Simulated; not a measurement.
Reactions of C3H10Si (`CC[SiH2]C`).

Computed with an electronic-structure code on PBE0-D4/def2-TZVP structures; ΔE is electronic, products minus reactants. CBS: MP2 limit from def2 TZ/QZ plus the TZ coupled-cluster correction, frozen cores. This one scheme is used for every species. DFT in def2-TZVPP. B3LYP here is the variant with VWN-RPA as its local correlation; programs differ in this. For Ge outer-core shells are correlated without core-valence functions, which leaves a few kJ/mol of doubt a bond. Scalar relativity is left out up to krypton. Each species was taken in one conformer, which may not be the lowest.

| reaction | CCSD(T)/CBS(def2) (kJ/mol) |
| --- | --- |
| `CC[SiH2]C` + ethylmethylamine → diethylamine + `C[SiH2]C` | -14 |
| `CC[SiH2]C` + `[NH2][GeH3]` → `C[SiH2][NH][GeH3]` + ethane | -70 |
| `CC[SiH2]C` + H₂S → `CC[SiH2]S` + CH₄ | -68 |
| `CC[SiH2]C` + `CB[SiH2]S` → `CB[SiH2]SC` + `C[SiH2]C` | ? |
| `CC[SiH2]C` + H₂O → `CC[SiH2]O` + CH₄ | ? |
| `CC[SiH2]C` + `C[SiH](S)Cl` → `C[SiH2]S[SiH](C)Cl` + ethane | ? |
| `CC[SiH2]C` + `[CH3][AlH2]` → `[CH3][AlH][SiH2]C` + ethane | -9 |
| `CC[SiH2]C` + `OC[SiH2]S` → `C[SiH](S)CO` + `CC[SiH3]` | -7 |
| `CC[SiH2]C` + `BCC#CF` → `CC[SiH](C)F` + `BCC#C` | -296 |
| `CC[SiH2]C` + `OBF` → `CCOBF` + `C[SiH3]` | 72 |

(1) Fill in the missing values. (Estimate.)

Largest T1 diagnostic: 0.013, for `OBF`.

Answers

(1) Computed: `CC[SiH2]C` + `CB[SiH2]S` → `CB[SiH2]SC` + `C[SiH2]C`: +0.7 kJ/mol; `CC[SiH2]C` + H₂O → `CC[SiH2]O` + CH₄: -94.7 kJ/mol; `CC[SiH2]C` + `C[SiH](S)Cl` → `C[SiH2]S[SiH](C)Cl` + ethane: -82.1 kJ/mol.

Wall times of runs on species here (3 to 16 atoms): PBE0-D4/def2-TZVPP single point (27 runs), 0.2 to 7.5 s each on 2 to 4 threads, plus one NVIDIA H100 GPU for one of the runs; PBE0-D4/def2-TZVP vibrational analysis (25 runs), 0.8 s to 4.3 min each on 2 to 4 threads. They ran on various AMD EPYC, Arm Neoverse and Intel Xeon processors (where recorded). Some hosts and some GPUs were shared with other jobs. The program was a development build.
